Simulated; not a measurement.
All-electron atom: neutral roentgenium in [Hg] 5f14 6p4 6d10 7s1 7d2 (a chosen configuration; the ground configuration is not known).

Method: scalar-relativistic Kohn-Sham, BLYP, spin-polarised, spherical densities, point nucleus; open shells are filled with parallel spins first (spin-orbit coupling, left out, can overturn this in heavy ions); computed with a radial shooting solver on a logarithmic mesh with Libxc functionals.

Energy parts (eV):
part                       energy
total                 -1249577.83
kinetic                1671074.42
electron-nucleus      -3345967.53
Hartree                 443648.86
exchange-correlation    -18333.59

Orbitals (lengths in bohr, moments of r in powers of bohr; r(max) is where P^2 peaks):
orbital  occ.  eigenvalue (eV)    r(max)
1s up       1        -188985.8  0.005326
1s down     1        -188985.6  0.005326
2s up       1        -38324.59   0.03465
2s down     1        -38324.47   0.03465
2p up       3        -28747.39   0.03224
2p down     3        -28747.24   0.03225
3s up       1        -10245.31    0.1004
3s down     1        -10245.19    0.1004
3p up       3        -7693.098    0.1093
3p down     3        -7692.979    0.1093
3d up       5        -6161.218   0.09050
3d down     5        -6161.099   0.09050
4s up       1        -2917.941    0.2228
4s down     1        -2917.762    0.2228
4p up       3        -2094.451    0.2499
4p down     3        -2094.269    0.2499
4d up       5        -1511.534    0.2527
4d down     5        -1511.339    0.2527
4f up       7        -966.0449    0.2131
4f down     7        -965.8605    0.2131
5s up       1        -758.9990    0.4448
5s down     1        -758.6377    0.4449
5p up       3        -486.5254    0.5109
5p down     3        -486.1953    0.5109
5d up       5        -275.4503    0.5625
5d down     5        -275.0289    0.5624
5f up       7         -82.1286    0.6256
5f down     7         -81.3811    0.6249
6s up       1        -146.2700    0.8855
6s down     1        -144.7956    0.8839
6p up       3         -73.5913     1.077
6p down     1         -71.8739     1.077
6d up       5         -20.5684     1.388
6d down     5         -19.1773     1.394
7s up       1         -19.2342     1.999
7s down     0         -18.3726     2.008
7p up       0          -7.1836     2.800
7p down     0          -6.6255     2.844
7d up       2          -1.1286     5.802

The highest occupied level is 7d up at -1.129 eV. The configuration is held as typed, so some empty levels lie below it. Spin moment in Bohr magnetons: 5.

The calculation behind this took 0.37 s of wall time on one thread (processor not recorded).
